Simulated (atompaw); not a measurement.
## Se (Z = 34): PAW (atompaw) pseudisation with PBEsol, scalar-relativistic reference atom.

Input for atompaw 4.2.0.5:

```
Se 34
GGA-PBESOL scalarrelativistic loggrid 1500 logderivrange -13 5 451
4 4 3 0 0 0
4 0 1
4 1 5
0 0 0
c
c
c
v
c
v
v
v
2
1.40 1.10 1.20 0.95
y
3
n
n
y
-3
n
custom polynom2 7 10 vanderbiltortho besselshape
3 0 ultrasoft
1.40
1.40
0.70
0.90
1.30
1.40
PWSCFOUT
UPFDX 0.0125d0 UPFXMIN -7.d0 UPFZMESH 34.d0
END
```

Command:

```bash
atompaw < Se.input > Se.log
```

Resulting log (summary file):

```
[... start of the log left out ...]
   Valence                  :     -712.73290281323762

 PAW parameters:
       lmax =            2
         rc =    1.4024099349523185
        irc =         1022
   rc_shape =    1.1065837804189553
    rc_vloc =    1.2042912678056923
    rc_core =   0.95024910645952010
   Vloc: Non norm-conserving form with l= 3;e=   0.0000E+00
   Projector type: improved polynomial pseudization + Vanderbilt ortho.
   Bessel compensation charge shape zeroed at   1.1066E+00

 Number of basis functions     6
 No.   n  nodes  l      Energy         Cp coeff         Occ
  1    4    3    0   -0.1331747E+01  0.1866532E+02  0.1000000E+01
  2  999    4    0    0.3000000E+01  0.1672454E+01  0.0000000E+00
  3    3    1    1   -0.1134676E+02 -0.1170231E-02  0.6000000E+01
  4    4    2    1   -0.5237522E+00  0.4546174E+02  0.5000000E+01
  5    3    0    2   -0.4021040E+01 -0.4552550E+01  0.1000000E+02
  6  999    1    2   -0.3000000E+01  0.5899332E+01  0.0000000E+00

 Eigenvalues of overlap operator (in the basis of projectors):
    1       -1.46543462E-01
    2        3.43487821E-03
    3        8.54794626E+00
    4        1.23944082E+02
    5        8.17439556E+06
    6        1.08683547E+09

The overlap operator has at least one negative eigenvalue!
It might be not positive definite...
Program is stopping.
This probably means that your projectors are too similar
or that your PAW basis is incomplete.
Advice: try to change your input parameters (f.i. : reference energies).
```

The run stopped because the overlap operator built from these waves and projectors is not positive definite.

The run took about 7.2 s on one core of a shared server CPU.
